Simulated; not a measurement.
Reactions of `N[SiH](F)P`.

Computed with an electronic-structure code on PBE0-D4/def2-TZVP structures; ΔE is electronic, products minus reactants. CBS: MP2 limit from def2 TZ/QZ plus the TZ coupled-cluster correction, frozen cores. This one scheme is used for every species. Functionals use def2-TZVPP. For Ge outer-core shells are correlated without core-valence functions, which leaves a few kJ/mol of doubt a bond. Scalar relativity is left out up to krypton. Each species was taken in one conformer, which may not be the lowest.

```
                                                                               reaction  r2SCAN-D4 (kJ/mol)  CCSD/CBS(def2) (kJ/mol)  B2PLYP (kJ/mol)  CCSD(T)/CBS(def2) (kJ/mol)
                                                             `N[SiH](F)P` → `F[SiH2]NP`                  52                       42               41                          44
`N[SiH](F)P` + `[F][Ge]([F])([F])[SiH3]` → `F[SiH]([SiH3])P` + `[NH2][Ge]([F])([F])[F]`                  80                       80               83                          79
                     `N[SiH](F)P` + `[NH2][GeH2][OH]` → `[NH2][GeH2][O][SiH](N)F` + PH₃                -122                     -127             -127                        -125
                                                `N[SiH](F)P` + BH₃ → `B[SiH](N)P` + H–F                 149                      175              175                         162
            `N[SiH](F)P` + `N[SiH2]O[SiH](N)F` → `N[Si@@H](F)O[Si@@H](N)F` + `N[SiH2]P`                  -1                       -2               -2                          -1
                                                 `N[SiH](F)P` + PH₃ → `PP` + `N[SiH2]F`                  23                       21               19                          21
                                                `N[SiH](F)P` + H₂O → `N[SiH](O)F` + PH₃                 -94                      -97             -102                         -93
                                                `N[SiH](F)P` + CH₄ → `C[SiH](F)P` + NH₃                  72                       72               75                          71
                                                `N[SiH](F)P` + H₂S → `N[SiH](F)S` + PH₃                 -46                      -46              -48                         -46
                          `N[SiH](F)P` + `C[Si](C)(O)O` → `C[Si](C)(O)P` + `N[SiH](O)F`                   0                       -2                0                          -2
```

Largest T1 diagnostic: 0.016, for `B[SiH](N)P`.

Wall times of runs on species here (2 to 14 atoms): PBE0-D4/def2-TZVPP single point (25 runs), 0.15 to 19 s each on 2 to 4 threads, plus one NVIDIA H100 GPU for 2 of the runs; r2SCAN-D4/def2-TZVPP single point (25 runs), 0.45 to 20 s each on 2 to 4 threads, plus one NVIDIA H100 GPU for 2 of the runs; CCSD(T)/def2-TZVPP single point (25 runs), 0.25 s to 14 min each on 2 to 4 threads, plus one NVIDIA H100 GPU for 4 of the runs; PBE0-D4/def2-TZVP relaxation (25 runs), 0.6 s to 1.9 min each on 2 to 4 threads, plus one NVIDIA H100 GPU for 3 of the runs; PBE0-D4/def2-TZVP vibrational analysis (22 runs), 0.8 s to 3.8 min each on 2 to 4 threads. They ran on various AMD EPYC and Arm Neoverse processors (where recorded). Some hosts and some GPUs were shared with other jobs. The program was a development build.
